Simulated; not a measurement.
Reaction (redistribution): `C[O][In]([CH3])[F]` + `N[SiH](S)[GaH2]` → `C[O][In]([F])[SH]` + `C[SiH](N)[GaH2]`

Program: an electronic-structure code. Geometries: PBE0-D4/def2-TZVP. ΔE: electronic, gas phase. CCSD(T)/CBS is the MP2 limit (def2-TZVPP, def2-QZVPP) plus CCSD(T) − MP2 in def2-TZVPP, frozen cores. DFT in def2-TZVPP. B3LYP here is the variant with VWN-RPA as its local correlation; programs differ in this. Elements past krypton have def2 core potentials. For Ga, In outer-core shells are correlated without core-valence functions, which leaves a few kJ/mol of doubt a bond. Scalar relativity is left out up to krypton. Each species was taken in one conformer, which may not be the lowest. Close contacts that the SMILES don't draw, and that count in the energies: Ga···S 2.70 Å in `N[SiH](S)[GaH2]`.

```
    level  ΔE (kJ/mol)
  PBE0-D4         -6.1
 PBE-QIDH         -9.4
    B3LYP        -15.7
CAM-B3LYP        -17.4
```

Question: What does CCSD(T)/CBS give? (An estimate is asked.)

Answer: Computed: -8.0 kJ/mol. The listed levels differ from it by 1.9, -1.4, -7.7, -9.4 kJ/mol.

Largest T1 diagnostic among the species: 0.016.

Leaving LDA and LC-ωPBE aside and taking each functional with its dispersion term where it has one, the values, not all of them listed here, spread over 22.3 kJ/mol, from BHLYP-D4 to PBE-D4. LDA lies +15.7 kJ/mol from PBE without D4. The D4 term adds +3.7 kJ/mol with B3LYP and +1.6 kJ/mol with PBE0; it sums over pairs of atoms, weighted by their polarisabilities, and B3LYP, whose exchange is more repulsive, gets the larger term.

CCSD(T)/CBS has its own doubt, a few kJ/mol and more with outer-core shells, so smaller differences from it don't rank the levels.

Wall times of runs on species here (9 to 12 atoms): PBE-D4/def2-TZVPP single point (4 runs), 2.1 to 4.7 s each on 2 to 4 threads; CCSD(T)/def2-TZVPP single point (4 runs), 21 s to 5.6 min each on 2 to 4 threads, plus one NVIDIA H100 GPU for one of the runs. They ran on various AMD EPYC, Arm Neoverse and Intel Xeon processors. The hosts and some GPUs were shared with other jobs. The program was a development build.
